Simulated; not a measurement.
The program was given this input:
Input:
```yaml
crystal:
  periodic: [false, false, false]
  atoms:
    - {symbol: O, position_ang: [-0.05168487, 0.00758199, -1.62217986]}
    - {symbol: C, position_ang: [0.02888989, -0.02120432, -0.40228227]}
    - {symbol: S, position_ang: [-0.02233192, 0.02665716, 1.10304489]}
    - {symbol: H, position_ang: [0.59745029, -0.35994452, -2.25758581]}
basis:
  gaussian:
    orbitals: 3-21G.json
hamiltonian:
  xc: b3lyp
  dispersion: d3bjatm
total_charge: 1
```
The basis file holds 3-21G in the JSON format of the Basis Set Exchange.

### Question
What is the computed number of basis functions (B3LYP-D3BJATM/3-21G)?

### Answer
33

### Question
What total energy does B3LYP-D3BJATM/3-21G give?

### Answer
-509.168652 Ha
